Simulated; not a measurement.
`BCOC(F)F` + `C[SiH2]O` → `C[SiH2]OC(F)F` + `BCO`  (substitution at a C–O bond)

Isolated molecules relaxed with PBE0-D4/def2-TZVP; ΔE leaves out vibrations. CCSD(T)/CBS is the MP2 limit (def2-TZVPP, def2-QZVPP) plus CCSD(T) − MP2 in def2-TZVPP, frozen cores. This one scheme is used for every species. Functionals use def2-TZVPP. B3LYP here is the variant with VWN-RPA as its local correlation; programs differ in this. One conformer a species, not always the lowest. Close contacts that the SMILES don't draw, and that count in the energies: O···B 1.68 Å in `BCO`.

CCSD(T)/CBS gives +0.05 eV.

Problem. Another level gave +0.34 eV. Which?
A. HF/def2-TZVPP
B. B3LYP/def2-TZVPP
C. PBE/def2-TZVPP
D. ωB97X-V/def2-TZVPP

Solution. A. HF/def2-TZVPP 0.34, ωB97X-V 0.05, PBE -0.03, B3LYP 0.10 eV.

Largest T1 diagnostic among the species: 0.012.

From PBE to PBE0 (25 % exact exchange), in def2-TZVPP and without D4, ΔE moves by +0.05 eV. In def2-TZVPP, CCSD(T) changes the Hartree–Fock value by −0.32 eV (the triples alone add −0.05 eV) and MP2 changes it by −0.34 eV.

CCSD(T)/CBS has its own doubt, a few kJ/mol and more with outer-core shells, so smaller differences from it don't rank the levels.

Wall-clock times of runs on species here (8 to 12 atoms): PBE0-D4/def2-TZVPP single point (4 runs), 1.6 to 3.7 s each; CCSD(T)/def2-TZVPP single point (4 runs), 20 s to 7 min each. They ran on 2 to 4 threads of Arm Neoverse V1 or Arm Neoverse V2 (where recorded). Some hosts were shared with other jobs. The program was a development build.
